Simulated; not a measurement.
The same path of CH4MgSe (7 atoms, charge 0, multiplicity 1) was run twice with different band settings. Lost on the way: C1–H6. Made: C1–Mg3, Se2–H6.

Level of theory: RKS revPBE-D4/def2-SVPD.

Relaxed end points:

```xyz
7
Properties=species:S:1:pos:R:3
C -1.001 0.659 -0.307
Se -0.338 0.016 1.470
Mg 1.688 -1.129 0.641
H -1.275 -0.188 -0.961
H -0.258 1.304 -0.807
H -1.907 1.257 -0.103
H 3.092 -1.919 0.066
```

```xyz
7
Properties=species:S:1:pos:R:3
C -0.225 0.164 -0.412
Se -1.104 0.551 1.317
Mg 1.532 -0.966 -0.017
H -0.940 -0.385 -1.059
H 0.021 1.127 -0.904
H -2.245 1.380 0.822
H 2.962 -1.872 0.253
```

Common settings: spring 5.0 eV/Å²; optimiser quadratic models (default); start path through a guess of the saddle point; force threshold 0.05 eV/Å; iteration limit 60; end points relaxed.

| run | movable images | climbing image |
| --- | --- | --- |
| 1 | 9 | yes |
| 2 | 6 | no |

What does each run give, and how far can it be trusted?

Run 1: converged after 18 iterations, highest image 2.382 eV above the first end. A vibrational analysis at the climbing image gives one clearly imaginary mode, 815i cm⁻¹: a first-order saddle point.
Run 2: converged after 12 iterations, highest image 2.315 eV above the first end. No image climbed, so the highest image needn't sit at the top of the path.
The orbitals stay closed-shell, which can raise the energy where a bond breaks towards radicals; this wasn't checked here.

Wall times: revPBE-D4/def2-SVPD relaxation (2 runs, 7 atoms), 20 to 29 s each; revPBE-D4/def2-SVPD vibrational analysis, 51 s; revPBE-D4/def2-SVPD path search (2 runs, 7 atoms), 2.8 to 5.9 min each. They ran on 2 threads of Arm Neoverse V1. This isn't a like-for-like benchmark. The hosts were shared, so the times are rough. The program was a development build.
